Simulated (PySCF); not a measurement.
C₂F₃O₂, charge -1, singlet, at a GFN2-xTB geometry (a state made from the parent by changing its charge) (in this run its highest filled SCF level lies above zero, so its values depend strongly on the basis, on diffuse functions most of all), with bond 7-4 at 1.4 times its length; PySCF with CASSCF(8,9)/STO-3G.

Input for PySCF:
```python
from pyscf import gto, scf, mcscf
import numpy

mol = gto.M(
    atom='''
O     1.461010   -1.261028    0.188222
C     1.116655   -0.104843    0.011340
O     1.705312    0.948735   -0.156924
C    -0.527272    0.059316   -0.004950
F    -1.123087   -0.415848    1.120731
F    -0.967245    1.336656   -0.122994
F    -1.353028   -0.881734   -1.439763
''',
    basis='sto-3g',
    charge=-1,
    spin=0,
    verbose=4,
)

mf = scf.RHF(mol)
mf.kernel()
mc = mcscf.CASSCF(mf, 9, 8)
mc.fix_spin_(ss=0.0)
mc.kernel()
occ = numpy.linalg.eigvalsh(mc.fcisolver.make_rdm1(mc.ci, mc.ncas, mc.nelecas))[::-1]
ss = mc.fcisolver.spin_square(mc.ci, mc.ncas, mc.nelecas)[0]
print('natural occupations', occ.round(4), ' <S^2>', round(ss, 4))
```

What the program printed (banner, timings and long lists left out):

```
PySCF version 2.14.0

[INPUT] verbose = 4
[INPUT] num. atoms = 7
[INPUT] num. electrons = 56
[INPUT] charge = -1
[INPUT] spin (= nelec alpha-beta = 2S) = 0
[INPUT] symmetry False subgroup None
[INPUT] Mole.unit = angstrom
[INPUT] Symbol           X                Y                Z      unit          X                Y                Z       unit  Magmom
[...]
nuclear repulsion = 302.456300063604
number of shells = 21
number of NR pGTOs = 105
number of NR cGTOs = 35
basis = sto-3g
ecp = {}

******** <class 'pyscf.scf.hf.RHF'> ********
method = RHF
initial guess = minao
damping factor = 0
level_shift factor = 0
DIIS = <class 'pyscf.scf.diis.CDIIS'>
diis_start_cycle = 1
diis_space = 8
diis_damp = 0
SCF conv_tol = 1e-09
SCF conv_tol_grad = None
SCF max_cycles = 50
direct_scf = True
direct_scf_tol = 1e-13
Set gradient conv threshold to 3.16228e-05
Initial guess from minao.
init E= -516.994131312551
[...]
cycle= 1 E= -515.85530394727  delta_E= 1.14  |g|=  1.1  |ddm|= 3.72
[...]
cycle= 2 E= -516.153874373304  delta_E= -0.299  |g|= 0.762  |ddm|= 2.48
[...]
cycle= 3 E= -516.329421337404  delta_E= -0.176  |g|= 0.0613  |ddm|= 0.992
[...]
cycle= 4 E= -516.332485404834  delta_E= -0.00306  |g|= 0.024  |ddm|= 0.177
[...]
cycle= 5 E= -516.332881537147  delta_E= -0.000396  |g|= 0.00972  |ddm|= 0.0605
[...]
cycle= 6 E= -516.332955804973  delta_E= -7.43e-05  |g|= 0.00325  |ddm|= 0.0271
[...]
cycle= 7 E= -516.332967475516  delta_E= -1.17e-05  |g|= 0.00101  |ddm|= 0.0121
[...]
cycle= 8 E= -516.332968689324  delta_E= -1.21e-06  |g|= 0.000447  |ddm|= 0.00346
[...]
cycle= 9 E= -516.332968979486  delta_E= -2.9e-07  |g|= 0.000174  |ddm|= 0.00194
[...]
cycle= 10 E= -516.332969027101  delta_E= -4.76e-08  |g|= 6e-05  |ddm|= 0.000824
[...]
cycle= 11 E= -516.332969033149  delta_E= -6.05e-09  |g|= 2.38e-05  |ddm|= 0.00029
[...]
cycle= 12 E= -516.332969033961  delta_E= -8.11e-10  |g|= 8.95e-06  |ddm|= 0.000102
[...]
Extra cycle  E= -516.332969034042  delta_E= -8.16e-11  |g|= 5.51e-06  |ddm|= 2.05e-05
converged SCF energy = -516.332969034042

******** <class 'pyscf.mcscf.mc1step.CASSCF'> ********
CAS (4e+4e, 9o), ncore = 24, nvir = 2
max_cycle_macro = 50
max_cycle_micro = 4
conv_tol = 1e-07
conv_tol_grad = None
orbital rotation max_stepsize = 0.02
orbital rotation threshold for CI restart = 0.01
augmented hessian ah_max_cycle = 30
augmented hessian ah_conv_tol = 1e-12
augmented hessian ah_linear dependence = 1e-14
augmented hessian ah_level shift = 1e-08
augmented hessian ah_start_tol = 2.5
augmented hessian ah_start_cycle = 3
augmented hessian ah_grad_trust_region = 3
kf_trust_region = 3
kf_interval = 4
ci_response_space = 4
ci_grad_trust_region = 3
with_dep4 0
natorb = False
canonicalization = True
sorting_mo_energy = False
ao2mo_level = 2
internal_rotation = False
******** <class 'pyscf.fci.addons.SpinPenaltyFCISolver'> ********
max. cycles = 50
conv_tol = 1e-08
davidson only = True
linear dependence = 1e-12
level shift = 0.001
max iter space = 12
nroots = 1
pspace_size = 400
spin = None
CASCI E = -516.439134632805  S^2 = 0.0000000
Set conv_tol_grad to 0.000316228
macro iter   1 ( 21 JK    4 micro), CASSCF E = -516.468346902701  dE = -2.92122699e-02  S^2 = 0.0000000
               |grad[o]|=0.0982  |grad[c]|=0.0465  |ddm|=0.0781  |maxRot[o]|=0.276
macro iter   2 ( 21 JK    4 micro), CASSCF E = -516.474353484929  dE = -6.00658223e-03  S^2 = 0.0000000
               |grad[o]|=0.0384  |grad[c]|=0.0135  |ddm|=0.00912  |maxRot[o]|=0.202
macro iter   3 ( 21 JK    4 micro), CASSCF E = -516.478039127033  dE = -3.68564210e-03  S^2 = 0.0000000
               |grad[o]|=0.0159  |grad[c]|=0.0124  |ddm|=0.00732  |maxRot[o]|=0.312
macro iter   4 ( 21 JK    4 micro), CASSCF E = -516.483910836755  dE = -5.87170972e-03  S^2 = 0.0000000
               |grad[o]|=0.0129  |grad[c]|=0.0254  |ddm|=0.0127  |maxRot[o]|=0.312
macro iter   5 ( 21 JK    4 micro), CASSCF E = -516.490145773969  dE = -6.23493721e-03  S^2 = 0.0000000
               |grad[o]|=0.0168  |grad[c]|=0.0325  |ddm|=0.0161  |maxRot[o]|=0.313
macro iter   6 ( 21 JK    4 micro), CASSCF E = -516.493273845460  dE = -3.12807149e-03  S^2 = 0.0000000
               |grad[o]|=0.0146  |grad[c]|=0.0369  |ddm|=0.0145  |maxRot[o]|=0.246
macro iter   7 ( 16 JK    4 micro), CASSCF E = -516.494166597225  dE = -8.92751766e-04  S^2 = 0.0000000
               |grad[o]|=0.00781  |grad[c]|=0.024  |ddm|=0.0083  |maxRot[o]|=0.202
macro iter   8 ( 16 JK    4 micro), CASSCF E = -516.494182991293  dE = -1.63940679e-05  S^2 = 0.0000000
               |grad[o]|=0.00428  |grad[c]|=0.0339  |ddm|=0.00995  |maxRot[o]|=0.0859
macro iter   9 ( 19 JK    4 micro), CASSCF E = -516.493813148659  dE =  3.69842634e-04  S^2 = 0.0000000
               |grad[o]|=0.00396  |grad[c]|=0.0234  |ddm|=0.0179  |maxRot[o]|=0.107
macro iter  10 ( 21 JK    4 micro), CASSCF E = -516.494374082892  dE = -5.60934233e-04  S^2 = 0.0000000
               |grad[o]|=0.00656  |grad[c]|=0.0118  |ddm|=0.00585  |maxRot[o]|=0.0614
macro iter  11 ( 20 JK    4 micro), CASSCF E = -516.494602631164  dE = -2.28548272e-04  S^2 = 0.0000000
               |grad[o]|=0.00287  |grad[c]|=0.0141  |ddm|=0.00311  |maxRot[o]|=0.0664
macro iter  12 ( 11 JK    3 micro), CASSCF E = -516.494735854709  dE = -1.33223545e-04  S^2 = 0.0000000
               |grad[o]|=0.00289  |grad[c]|=0.00247  |ddm|=0.0077  |maxRot[o]|=0.0745
macro iter  13 ( 16 JK    4 micro), CASSCF E = -516.494901481629  dE = -1.65626920e-04  S^2 = 0.0000000
               |grad[o]|=0.00225  |grad[c]|=0.0291  |ddm|=0.00875  |maxRot[o]|=0.106
macro iter  14 ( 11 JK    3 micro), CASSCF E = -516.494908638276  dE = -7.15664635e-06  S^2 = 0.0000000
               |grad[o]|=0.00398  |grad[c]|=0.00357  |ddm|=0.00996  |maxRot[o]|=0.0728
macro iter  15 ( 20 JK    4 micro), CASSCF E = -516.494478649695  dE =  4.29988581e-04  S^2 = 0.0000000
               |grad[o]|=0.00286  |grad[c]|=0.019  |ddm|=0.00519  |maxRot[o]|=0.057
macro iter  16 ( 21 JK    4 micro), CASSCF E = -516.495084322987  dE = -6.05673292e-04  S^2 = 0.0000000
               |grad[o]|=0.00452  |grad[c]|=0.00951  |ddm|=0.00331  |maxRot[o]|=0.0802
macro iter  17 ( 20 JK    4 micro), CASSCF E = -516.495544093451  dE = -4.59770464e-04  S^2 = 0.0000000
               |grad[o]|=0.00314  |grad[c]|=0.0169  |ddm|=0.0049  |maxRot[o]|=0.127
macro iter  18 ( 16 JK    4 micro), CASSCF E = -516.495927078285  dE = -3.82984833e-04  S^2 = 0.0000000
               |grad[o]|=0.00375  |grad[c]|=0.0176  |ddm|=0.00617  |maxRot[o]|=0.062
macro iter  19 ( 17 JK    4 micro), CASSCF E = -516.496185835290  dE = -2.58757005e-04  S^2 = 0.0000000
               |grad[o]|=0.00309  |grad[c]|=0.0114  |ddm|=0.00396  |maxRot[o]|=0.0832
macro iter  20 ( 18 JK    4 micro), CASSCF E = -516.496225310658  dE = -3.94753681e-05  S^2 = 0.0000000
               |grad[o]|=0.00351  |grad[c]|=0.0136  |ddm|=0.00398  |maxRot[o]|=0.0257
macro iter  21 ( 20 JK    4 micro), CASSCF E = -516.495472058087  dE =  7.53252571e-04  S^2 = 0.0000000
               |grad[o]|=0.00327  |grad[c]|=0.0139  |ddm|=0.00358  |maxRot[o]|=0.098
macro iter  22 ( 21 JK    4 micro), CASSCF E = -516.496436515832  dE = -9.64457745e-04  S^2 = 0.0000000
               |grad[o]|=0.00609  |grad[c]|=0.0115  |ddm|=0.00319  |maxRot[o]|=0.0694
macro iter  23 ( 19 JK    4 micro), CASSCF E = -516.496589778380  dE = -1.53262548e-04  S^2 = 0.0000000
               |grad[o]|=0.00301  |grad[c]|=0.0101  |ddm|=0.00264  |maxRot[o]|=0.0651
macro iter  24 ( 18 JK    4 micro), CASSCF E = -516.496877351117  dE = -2.87572738e-04  S^2 = 0.0000000
               |grad[o]|=0.00299  |grad[c]|=0.00755  |ddm|=0.00174  |maxRot[o]|=0.0636
macro iter  25 ( 16 JK    4 micro), CASSCF E = -516.496831746621  dE =  4.56044966e-05  S^2 = 0.0000000
               |grad[o]|=0.00146  |grad[c]|=0.00726  |ddm|=0.00245  |maxRot[o]|=0.0204
macro iter  26 ( 21 JK    4 micro), CASSCF E = -516.496901237660  dE = -6.94910391e-05  S^2 = 0.0000000
               |grad[o]|=0.00209  |grad[c]|=0.00541  |ddm|=0.00134  |maxRot[o]|=0.0157
macro iter  27 ( 15 JK    4 micro), CASSCF E = -516.496875336941  dE =  2.59007188e-05  S^2 = 0.0000000
               |grad[o]|=0.00142  |grad[c]|=0.0041  |ddm|=0.00181  |maxRot[o]|=0.0119
macro iter  28 ( 21 JK    4 micro), CASSCF E = -516.496962483195  dE = -8.71462543e-05  S^2 = 0.0000000
               |grad[o]|=0.00182  |grad[c]|=0.00198  |ddm|=0.00138  |maxRot[o]|=0.0243
macro iter  29 ( 19 JK    4 micro), CASSCF E = -516.496923796756  dE =  3.86864392e-05  S^2 = 0.0000000
               |grad[o]|=0.000961  |grad[c]|=0.00548  |ddm|=0.00331  |maxRot[o]|=0.0551
macro iter  30 ( 22 JK    4 micro), CASSCF E = -516.497021473536  dE = -9.76767803e-05  S^2 = 0.0000000
               |grad[o]|=0.00178  |grad[c]|=0.00335  |ddm|=0.00199  |maxRot[o]|=0.0348
macro iter  31 ( 14 JK    3 micro), CASSCF E = -516.497030967091  dE = -9.49355456e-06  S^2 = 0.0000000
               |grad[o]|=0.000603  |grad[c]|=0.000823  |ddm|=0.00122  |maxRot[o]|=0.0128
macro iter  32 (  5 JK    1 micro), CASSCF E = -516.497031695726  dE = -7.28634973e-07  S^2 = 0.0000000
               |grad[o]|=0.000141  |grad[c]|=0.000711  |ddm|=0.000148  |maxRot[o]|=0.00259
macro iter  33 (  4 JK    1 micro), CASSCF E = -516.497032027249  dE = -3.31523211e-07  S^2 = 0.0000000
               |grad[o]|=9.25e-05  |grad[c]|=0.000504  |ddm|=0.000126  |maxRot[o]|=0.00176
macro iter  34 (  4 JK    1 micro), CASSCF E = -516.497032207164  dE = -1.79914878e-07  S^2 = 0.0000000
               |grad[o]|=7.3e-05  |grad[c]|=0.000377  |ddm|=9.58e-05  |maxRot[o]|=0.00125
macro iter  35 (  4 JK    1 micro), CASSCF E = -516.497032312983  dE = -1.05818572e-07  S^2 = 0.0000000
               |grad[o]|=5.65e-05  |grad[c]|=0.000293  |ddm|=7.98e-05  |maxRot[o]|=0.000877
macro iter  36 (  3 JK    1 micro), CASSCF E = -516.497032376811  dE = -6.38287929e-08  S^2 = 0.0000000
               |grad[o]|=4.67e-05  |grad[c]|=0.000229  |ddm|=6.98e-05  |maxRot[o]|=0.000604
1-step CASSCF converged in  36 macro (594 JK 126 micro) steps
CASSCF canonicalization
Density matrix diagonal elements [1.83159054 1.97769414 1.94089007 1.90247881 0.21061292 0.10087456
 0.00886412 0.00975667 0.01723816]
CASSCF energy = -516.497032376811
CASCI E = -516.497032376811  E(CI) = -11.8220115702592  S^2 = 0.0000000
natural occupations [1.9804e+00 1.9783e+00 1.9026e+00 1.7975e+00 2.0740e-01 1.0270e-01
 2.0000e-02 9.5000e-03 1.6000e-03]  <S^2> 0.0
```
